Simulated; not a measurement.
All-electron atom: No44+ in [Kr] 4d10 4f12.

Calculated with a radial shooting solver on a logarithmic mesh with Libxc functionals: Dirac Kohn-Sham, PBE, spin-unpolarised, spherical densities, point nucleus; open shells are shared between the two j in proportion to 2j + 1.

Energy parts (eV):
part                       energy
total                  -971550.23
kinetic                1288374.96
electron-nucleus      -2493491.35
Hartree                 247533.67
exchange-correlation    -13967.52

Orbitals (lengths in bohr, moments of r in powers of bohr; r(90%) holds 90 % of the orbital's charge):
orbital,occ.,eigenvalue (eV),r(90%),<1/r>,small-component weight
1s1/2,2,-151757.7,0.0217,151.4,1.64e-01
2s1/2,2,-30908.98,0.0762,39.24,3.95e-02
2p1/2,2,-29938.69,0.0654,39.01,3.96e-02
2p3/2,4,-23431.54,0.0809,25.72,3.18e-02
3s1/2,2,-9283.632,0.185,14.07,1.38e-02
3p1/2,2,-8849.167,0.177,13.92,1.38e-02
3p3/2,4,-7299.525,0.206,10.38,1.15e-02
3d3/2,4,-6653.956,0.183,10.28,1.14e-02
3d5/2,6,-6360.770,0.190,9.662,1.08e-02
4s1/2,2,-3646.100,0.378,6.141,5.41e-03
4p1/2,2,-3445.496,0.378,6.021,5.31e-03
4p3/2,4,-2999.098,0.427,4.822,4.47e-03
4d3/2,4,-2694.610,0.423,4.670,4.27e-03
4d5/2,6,-2613.867,0.436,4.455,4.09e-03
4f5/2,5.14286,-2220.430,0.414,4.252,3.76e-03
4f7/2,6.85714,-2196.520,0.419,4.172,3.69e-03
5s1/2,0,-1888.711,0.679,3.155,2.44e-03
5p1/2,0,-1797.054,0.689,3.076,2.37e-03
5p3/2,0,-1634.168,0.755,2.632,2.11e-03

The highest occupied level is 4f7/2 at -2196.5 eV. The density falls to 0.001 e/bohr^3 at r = 0.91 bohr. Summed over all electrons, <r^2> = 3.100 bohr^2, which gives a Langevin (diamagnetic) susceptibility term of -2.45 x 10^-6 cm^3/mol. For comparison, the ionisation energy in NIST's Atomic Spectra Database is 2110 eV (theoretical). In exact Kohn-Sham theory the highest level is minus the ionisation energy, but local and semilocal functionals leave it too shallow, through self-interaction and a potential that decays too fast; potentials with the right tail come closer.

Beside tabulated values, note that spin-unpolarised runs miss the spin-polarisation part of the exchange energy of open shells.

The calculation behind this took 0.15 s (wall time) on one thread (processor not recorded).
